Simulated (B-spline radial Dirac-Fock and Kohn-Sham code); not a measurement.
Method: relaxed Dirac-Fock hole states (ΔSCF) with Breit and QED corrections and a finite nucleus. Computed with a radial B-spline solver. Free neutral atoms.

Q: Order these X-ray lines by photon energy, lowest first.
A. U Mγ
B. V Kβ3
C. La Lγ1
D. Dy Lℓ
E. Rh Lβ4
F. Pm Lγ2

A: E (2894.0 eV), A (3567.2 eV), B (5425.1 eV), D (5740.2 eV), C (5789.6 eV), F (7161.8 eV).
